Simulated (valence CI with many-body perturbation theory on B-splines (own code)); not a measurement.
Bk³³⁺: what the settings do

Calculated by configuration interaction combined with many-body perturbation theory (CI+MBPT): four valence electrons over a frozen Dirac-Fock core [Kr] 4d10 4f14, a basis of 6 s, 6 p, 5 d, 3 f, 1 g functions for each j, with the one-electron correlation potential Σ1 (screened to all orders), the two-electron term Σ2, the three-electron term Σ3, Breit, model QED; selected single and double excitations, second order for the rest, scaled by the run's own slope (own B-spline code, finite nucleus).

No measured spectrum was set against this ion. As an estimate, large intervals hold to a few tenths of a per cent, small ones and those within an open d or f shell to about a per cent. The list stops below the first excitations out of the core.

The reference run has the lowest level (5s^2 5p1/2^2) J=0 and an ionisation energy of 1199.52 eV. Its largest variational space holds 6743 state functions.

Levels are named by their leading jj configuration (3d3/2^4 stands for four electrons in 3d with j = 3/2), which in mixed levels can hold well under half, so a name can repeat and another be missing.

Changed runs:
A. Breit term on → off; factor on the speed of light 1 → 100; QED terms on → off
B. averaging of valence orbitals over low configurations on → off
C. shift of the energy in Σ1 (hartree) 0 → 15.211; three-electron term on → off
D. scale of Σ1 1 → -1 (bad on purpose)

Excitation energies of the reference run in cm⁻¹, and shifts in cm⁻¹:

```json
{"Level": "(5s^2 5p1/2 5p3/2) J=1", "Reference": "784098", "A": "-784079", "B": "+2.0", "C": "+853", "D": "-11889"}
{"Level": "(5s^2 5p1/2 5p3/2) J=2", "Reference": "807190", "A": "", "B": "+2.7", "C": "+935", "D": "-11915"}
{"Level": "(5s 5p1/2^2 5p3/2) J=2", "Reference": "1405310", "A": "", "B": "+13", "C": "+2473", "D": "-12169"}
{"Level": "(5s 5p1/2^2 5p3/2) J=1", "Reference": "1481600", "A": "-983442", "B": "+8.9", "C": "+2600", "D": "-12337"}
{"Level": "(5s^2 5p3/2^2) J=2", "Reference": "1609680", "A": "", "B": "+3.5", "C": "+1919", "D": "-23810"}
{"Level": "(5s^2 5p3/2^2) J=0", "Reference": "1659940", "A": "-1572348", "B": "+0.3", "C": "+2072", "D": "-23874"}
{"Level": "Ionisation energy (eV)", "Reference": "1199.52", "A": "-115.92", "B": "+0.001", "C": "+0.21", "D": "-6.17"}
```

A blank means that the level has no clear partner in that run.

Run times: 5 timed runs behind this took 1.7 to 1.8 min of wall time each (median 1.7 min), on one thread of Arm Neoverse N1. The hosts were shared with other jobs, which can slow a run.
